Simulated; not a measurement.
**Relative stability**

The two ends of one reaction step of CH₆AlClO, singlet (PBE0-D4/def2-TZVP).

A:

```
atom    x (Å)    y (Å)    z (Å)
 Al1   0.5972  -0.2355   0.1807
  O2   1.7016   0.6697  -0.7275
  C3  -0.9912  -0.9572  -0.6447
 Cl4   1.1197  -0.7380   2.1627
  H5  -0.4137   1.9663   0.5966
  H6  -0.6144   1.6509   1.2489
  H7   2.5340   0.9820  -0.3766
  H8  -1.8357  -0.9591   0.0488
  H9  -1.2706  -0.3860  -1.5332
 H10  -0.8271  -1.9934  -0.9555
```

B:

```xyz
10
angstrom
Al -0.1689 0.1803 0.6470
O 1.2967 1.0628 -0.4071
C -1.0962 -0.9939 -0.5958
Cl 1.2547 -0.7826 1.9589
H 1.2961 2.0200 -0.2879
H -0.8225 1.5041 1.2442
H 2.1172 0.7237 -0.0191
H -1.8650 -1.5793 -0.0817
H -1.5980 -0.4297 -1.3883
H -0.4142 -1.7056 -1.0701
```

Computed with an electronic-structure code (basis: def2-TZVPP); correlated methods freeze the cores. B3LYP uses VWN-RPA correlation.

Which structure is lower at CCSD(T), and by how much? (Judge from chemistry; the value comes from the calculation.)

Computed: A, by 8.42 kcal/mol (electronic energy, against the other). By their contacts, A is a complex of CH₄AlClO ([CH3][Al]([OH])[Cl]) + H₂ and B is CH₆AlClO ([CH3][AlH]([OH2])[Cl]).

All methods give the same order:

```json
{"method": "SPW92", "E(B) − E(A) (kcal/mol)": "4.95"}
{"method": "PBE-D4", "E(B) − E(A) (kcal/mol)": "8.62"}
{"method": "BLYP-D4", "E(B) − E(A) (kcal/mol)": "11.21"}
{"method": "r2SCAN-D4", "E(B) − E(A) (kcal/mol)": "9.07"}
{"method": "B97M-V", "E(B) − E(A) (kcal/mol)": "5.92"}
{"method": "PBE0-D4", "E(B) − E(A) (kcal/mol)": "7.03"}
{"method": "B3LYP-D4", "E(B) − E(A) (kcal/mol)": "9.61"}
{"method": "r2SCAN0-D4", "E(B) − E(A) (kcal/mol)": "7.76"}
{"method": "BHLYP-D4", "E(B) − E(A) (kcal/mol)": "7.91"}
{"method": "CAM-B3LYP-D4", "E(B) − E(A) (kcal/mol)": "8.43"}
{"method": "wB97X-V", "E(B) − E(A) (kcal/mol)": "7.77"}
{"method": "wB97M-V", "E(B) − E(A) (kcal/mol)": "8.15"}
{"method": "B2PLYP", "E(B) − E(A) (kcal/mol)": "9.66"}
{"method": "PBE-QIDH", "E(B) − E(A) (kcal/mol)": "7.23"}
{"method": "RPA on PBE", "E(B) − E(A) (kcal/mol)": "8.41"}
{"method": "HF", "E(B) − E(A) (kcal/mol)": "6.99"}
{"method": "MP2", "E(B) − E(A) (kcal/mol)": "9.85"}
{"method": "CCSD", "E(B) − E(A) (kcal/mol)": "8.04"}
{"method": "CCSD(T)", "E(B) − E(A) (kcal/mol)": "8.42"}
```

No T1 diagnostic of these runs exceeds 0.010.

Labels in which every atom is bracketed show which atoms are joined, not bond orders.

For scale, one of the runs: CCSD(T)/def2-TZVPP, 230 basis functions, launched by `dft run in.yaml --threads 4 --pin off --events-out ev --progress --plain --max-ram 9574MiB`. The run took 67 s on 4 CPU threads of an Arm Neoverse V1 (shared host), with 3.8 GiB of host memory at its peak.
